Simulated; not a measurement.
Spin states of NiC, started linear. Each multiplicity (1, 3, 5) was relaxed separately from this start (or a copy with other small noise):

```xyz
2

Ni    -0.0271     0.0127    -1.0172
C      0.0271    -0.0127     1.0172
```

Charge 0. Energies are electronic, without zero-point terms. Only these multiplicities were tried. The multiplicity alone is fixed; the spatial state is the one that the search reached.

Results with PBE0/def2-TZVP (unrestricted):

```csv
state,ΔE (kcal/mol),<S²>,point group,bonding,Hessian
broken-symmetry M_S = 0 state,0.0,0.70,C∞v,same bonds,minimum
triplet,2.3,2.43,C∞v,same bonds,minimum
quintet,9.1,6.02,C∞v,same bonds,minimum
```

- broken-symmetry M_S = 0 state: Distances (Å): Ni1–C2 1.627.
- triplet: Distances (Å): Ni1–C2 1.664.
- quintet: Bonds (Å): Ni1–C2 1.771.

broken-symmetry M_S = 0 state: With <S²> = 0.70, this M_S = 0 solution mixes singlet and triplet and is not a pure singlet.
triplet: <S²> is 2.43 against 2.00 for a pure state, so the energy is that of a mixture of spin states.
